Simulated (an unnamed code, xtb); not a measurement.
One start relaxed at several levels (xtb for GFN2-xTB, else the unnamed code in def2-TZVP; the unnamed code runs unrestricted): CH7Si2 (intended: SMILES [SiH3][CH][SiH3]), positions of Si1 and C2 exchanged.

```xyz
10

Si     0.1699    -0.3600    -0.5169
C     -0.2076     1.4254    -0.8809
Si     0.1470    -1.2598     1.1112
H      0.5145     1.8399    -2.0878
H     -1.6484     1.5981    -1.1169
H      0.1873     2.2704     0.2466
H      0.4178    -0.9708    -1.3788
H      1.3351    -2.1176     1.2140
H     -1.0423    -2.1218     1.1931
H      0.1266    -0.3039     2.2165
```
Charge 0, spin multiplicity 2.

Bonds are judged by distance (1.2 times the sum of covalent radii, 1.32 for bridging hydrogen, 1.5 where pieces are held stiffly; atoms across a flat four-ring of two O, N, S or halogen bridges, and doubly bridged s-block atoms, are not joined).

The multiplicity alone is fixed; the levels may sit in different spatial states.

```
level     first stationary point  lowering from it (kcal/mol)  final structure  point group  C–Si bonds (Å)  Si–Si bonds (Å)   C–H bonds (Å)  lowest mode (cm⁻¹)  rough cost (core-s, shared machine)
--------  ----------------------  ---------------------------  ---------------  -----------  --------------  ---------------  --------------  ------------------  -----------------------------------
GFN2-xTB                 minimum                          0.0     C[SiH][SiH3]           C1           1.908            2.282  1.087 to 1.089                  72                                    -
PBE                      minimum                          0.0     C[SiH][SiH3]           C1           1.893            2.337  1.099 to 1.101                  90                                  300
PBE0                     minimum                          0.0     C[SiH][SiH3]           C1           1.881            2.329  1.092 to 1.094                  93                                  400
```

GFN2-xTB: The intended structure (SMILES [SiH3][CH][SiH3]) lies 9.01 kcal/mol higher at this level.
GFN2-xTB: This xTB method has no spin polarisation; the multiplicity only sets the occupations.
PBE: The intended structure (SMILES [SiH3][CH][SiH3]) lies 15.8 kcal/mol higher at this level.
PBE, PBE0: At the end point <S²> = 0.75.
PBE0: The intended structure (SMILES [SiH3][CH][SiH3]) lies 14.2 kcal/mol higher at this level.
